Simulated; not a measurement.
trans-[FeBr2(acac)2]- (C₁₀H₁₄Br₂FeO₄⁻), 31 atoms. Hardware: 2 threads of AMD EPYC 7R13 on a shared host and a share (18 GiB) of an NVIDIA H100 80GB HBM3.

Correlated methods freeze 37 core orbitals; core or outer-core shells of Br, Fe are correlated, in sets that lack core-valence functions. Single mean-field runs in def2-TZVP are fitted with def2-universal-jkfit.

Task: How many basis functions does each of these runs have, and roughly what does it cost? PBE-D4/def2-TZVP, charge -1 sextet, energy and forces, from earlier orbitals; PBE-D4/def2-SVP, charge -1 sextet, relaxation, 7 steps; revPBE-D4/def2-TZVP, charge -1 sextet, energy, from earlier orbitals; r2SCAN-D4/def2-TZVP, charge -1 sextet, energy, from earlier orbitals; PBE0-D4/def2-SVP, charge -1 sextet, energy, from earlier orbitals; PBE-D4/def2-SVP, charge -1 sextet, energy, from earlier orbitals; PBE0-D4/def2-TZVP, charge -1 sextet, energy, from earlier orbitals; PBE-D4/def2-SVP, charge -1 sextet, energy with a search over starts; RPA@PBE/def2-SVP, charge -1 sextet, energy, from earlier orbitals; MP2/def2-SVP, charge -1 sextet, energy, from earlier orbitals; HF/STO-3G, charge -1 sextet, energy.

Result: Other jobs shared the machine, so times can vary by a factor of up to 3.

```csv
run,functions,fitting or Cholesky vectors,wall time,peak host memory (GiB)
"HF/STO-3G, charge -1 sextet, energy",138,1829,2 s,0.82
"MP2/def2-SVP, charge -1 sextet, energy, from earlier orbitals",361,3670,4.6 s,0.98
"PBE-D4/def2-SVP, charge -1 sextet, energy, from earlier orbitals",361,4034,4.7 s,1.1
"PBE0-D4/def2-SVP, charge -1 sextet, energy, from earlier orbitals",361,3670,5.5 s,1.1
"revPBE-D4/def2-TZVP, charge -1 sextet, energy, from earlier orbitals",659,2106,6.5 s,1.2
"RPA@PBE/def2-SVP, charge -1 sextet, energy, from earlier orbitals",361,3670,7 s,1.9
"PBE-D4/def2-TZVP, charge -1 sextet, energy and forces, from earlier orbitals",659,2106,7 s,1.2
"r2SCAN-D4/def2-TZVP, charge -1 sextet, energy, from earlier orbitals",659,2106,7.5 s,1.4
"PBE0-D4/def2-TZVP, charge -1 sextet, energy, from earlier orbitals",659,2106,9.5 s,1.2
"PBE-D4/def2-SVP, charge -1 sextet, energy with a search over starts",361,4034,16 s,1.3
"PBE-D4/def2-SVP, charge -1 sextet, relaxation, 7 steps",361,4034,27 s,1.1
```
